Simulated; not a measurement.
The numbers below are computed, except where a source is named.
Q: The mean radii <r> (bohr) of the occupied orbitals of an atom or ion are listed with their occupations. Level of theory: Dirac Kohn-Sham, Slater X-alpha with alpha = 0.577, spin-unpolarised, spherical densities, point nucleus (a radial shooting solver on a logarithmic mesh with Libxc functionals).

| orbital | occ. | <r> |
|---|---|---|
| 1s1/2 | 2 | 0.01555 |
| 2s1/2 | 2 | 0.06474 |
| 2p1/2 | 2 | 0.05299 |
| 2p3/2 | 4 | 0.06216 |
| 3s1/2 | 2 | 0.1684 |
| 3p1/2 | 2 | 0.1590 |
| 3p3/2 | 4 | 0.1757 |
| 3d3/2 | 4 | 0.1524 |
| 3d5/2 | 6 | 0.1574 |
| 4s1/2 | 2 | 0.3708 |
| 4p1/2 | 2 | 0.3713 |
| 4p3/2 | 4 | 0.4066 |
| 4d3/2 | 4 | 0.4094 |
| 4d5/2 | 6 | 0.4206 |
| 4f5/2 | 6 | 0.4286 |
| 5s1/2 | 2 | 0.8121 |
| 4f7/2 | 8 | 0.4346 |
| 5p1/2 | 2 | 0.8622 |
| 5p3/2 | 4 | 0.9517 |
| 5d3/2 | 4 | 1.164 |
| 5d5/2 | 6 | 1.206 |
| 6s1/2 | 2 | 2.046 |
| 6p1/2 | 1 | 2.470 |
| 6p3/2 | 2 | 2.810 |

Name the element and its charge. Open shells, if any, are shared by 2j + 1.

A: Z = 84, polonium, charge +1: Po+ in [Hg] 6p3. The 1s radius gives Z: for a bare nucleus <r> = (2 gamma + 1)/(2Z) with gamma = sqrt(1 - (Z/c)^2), 0.01536 bohr for Z = 84, and screening makes it slightly larger (0.01555 here). The occupations add up to 83, and the charge is Z minus that.

Time and hardware: the calculation behind this took 0.15 s of wall time on one thread (processor not recorded).
